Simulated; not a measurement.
An input meant for B4H4²⁻ (charge -2, singlet; atoms displaced at random, 0.03 Å in each coordinate).

```yaml
crystal:
  periodic: [false, false, false]
  atoms:
    - {symbol: B, position_ang: [-0.438879, 0.489281, -0.788269]}
    - {symbol: B, position_ang: [-0.406759, -0.628971, 0.671140]}
    - {symbol: B, position_ang: [0.741762, -0.609599, -0.449845]}
    - {symbol: B, position_ang: [0.646470, 2.045705, 1.601491]}
    - {symbol: H, position_ang: [0.646470, 1.745705, 1.301491]}
    - {symbol: H, position_ang: [1.634134, -1.209347, -0.912515]}
    - {symbol: H, position_ang: [-1.137877, 0.836517, -1.755596]}
    - {symbol: H, position_ang: [-1.138948, -1.430095, 1.382803]}
basis:
  gaussian: {orbitals: def2-mTZVP}
total_charge: -2
hamiltonian: {xc: {name: BHLYP}, dispersion: d4}
scf: {lower_state_search: off}
output: {forces: true}
```

```sh
$ dft run in.yaml --threads 4 --pin off --events-out ev --progress --plain --max-ram 3916MiB
```

Output, abridged:

```
Functional definition: BHLYP
844 factors; integrals over basis functions are off by at most 9.5e-4 eV
mean field evaluation 1: about -2709.1914 eV, gradient 4.5e1 eV
mean field evaluation 2: about -2669.4730 eV, gradient 7.4e1 eV
mean field evaluation 4: about -2717.0434 eV, gradient 9.9e0 eV
mean field evaluation 8: about -2717.6906 eV, gradient 4.2e-1 eV
mean field evaluation 16: about -2717.6960 eV, gradient 3.4e-3 eV
mean field -2717.69596224 eV, -99.8734844920 hartree, gradient 3.9e-6 eV, S^2 0.000000; 0 other end points of the search recorded, 0 dependent functions left out
reference -2717.69614787 eV, -99.8734913134 hartree; 13, 13 occupied and 75, 75 virtual orbitals, 844 factors
Total energy: -2717.94931882 eV, -99.8827951744 hartree
Atom 0 at    -0.438879     0.489281    -0.788269 Å, force     0.154236    -2.589904     0.776906 eV/Å
Atom 1 at    -0.406759    -0.628971     0.671140 Å, force    -0.733796    -0.194773    -1.470903 eV/Å
Atom 2 at     0.741762    -0.609599    -0.449845 Å, force    -1.366498     1.391262     0.749107 eV/Å
Atom 3 at     0.646470     2.045705     1.601491 Å, force    -1.579885   166.611120   167.496744 eV/Å
Atom 4 at     0.646470     1.745705     1.301491 Å, force     1.805892  -166.376256  -167.445194 eV/Å
Atom 5 at     1.634134    -1.209347    -0.912515 Å, force     0.690652    -0.525857    -0.447009 eV/Å
Atom 6 at    -1.137877     0.836517    -1.755596 Å, force     0.281992     0.428636     0.792507 eV/Å
Atom 7 at    -1.138948    -1.430095     1.382803 Å, force     0.747408     1.255773    -0.452159 eV/Å
Dipole moment:     0.097865    -0.170566    -0.260242 e Å
Checks for a lower state left out: stability, starts, cluster_reference, orbital_swaps, neighbouring_geometries, increment
```

In this input one atom was put on top of another. The calculation finished and met its thresholds. The result belongs to that input, not to the species as meant.

A multiply charged anion in the gas phase is held together partly by the finite basis. The highest occupied level of an anion often lies above zero with these methods, and sets without diffuse functions describe the outer electron poorly.

Run time: the run behind this (8 atoms in its input) needed 0.8 s of wall time on 4 threads of Arm Neoverse V1. The host was shared, so the time is rough. The program was a development build.
